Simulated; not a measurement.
The numbers below are computed, except where a source is named.
All-electron atom: Sb3+ in [Kr] 4d10 5s1 7p1 (not the ground configuration). Code: a radial shooting solver on a logarithmic mesh with Libxc functionals. Model: scalar-relativistic Kohn-Sham, SCAN, spin-polarised, spherical densities, finite nucleus; open shells are filled with parallel spins first (spin-orbit coupling, left out, can overturn this in heavy ions); meta-GGA in the generalised Kohn-Sham scheme; Fermi nuclear charge, rms radius 4.6802 fm.

Unscreened Slater integrals over Kohn-Sham orbitals (eV). They are taken over the spin-up orbitals.

| integral | value |
|---|---|
| F0(7p,7p) | 3.1271 |
| F2(7p,7p) | 1.6945 |
| F0(7p,5s) | 4.1960 |
| G1(7p,5s) | 0.25133 |
| F0(7p,4d) | 4.3776 |
| F2(7p,4d) | 0.44146 |
| G1(7p,4d) | 0.11315 |
| G3(7p,4d) | 0.11635 |
| F0(7p,4p) | 4.4093 |
| F2(7p,4p) | 0.37381 |
| G0(7p,4p) | 0.067758 |
| G2(7p,4p) | 0.093120 |
| F0(5s,5s) | 12.580 |
| F0(5s,4d) | 15.157 |
| G2(5s,4d) | 2.1542 |
| F0(5s,4p) | 15.544 |
| G1(5s,4p) | 1.1679 |
| F0(4d,4d) | 24.207 |
| F2(4d,4d) | 12.223 |
| F4(4d,4d) | 8.0786 |
| F0(4d,4p) | 26.187 |
| F2(4d,4p) | 13.246 |
| G1(4d,4p) | 16.829 |
| G3(4d,4p) | 10.391 |
| F0(4p,4p) | 28.735 |
| F2(4p,4p) | 15.115 |

Derived for the open shells (J is the average intra-shell exchange parameter used in DFT+U). 7p: J = F2/5 = 0.3389 eV.

Timing: the calculation behind this took 0.28 s of wall time on one thread (processor not recorded).
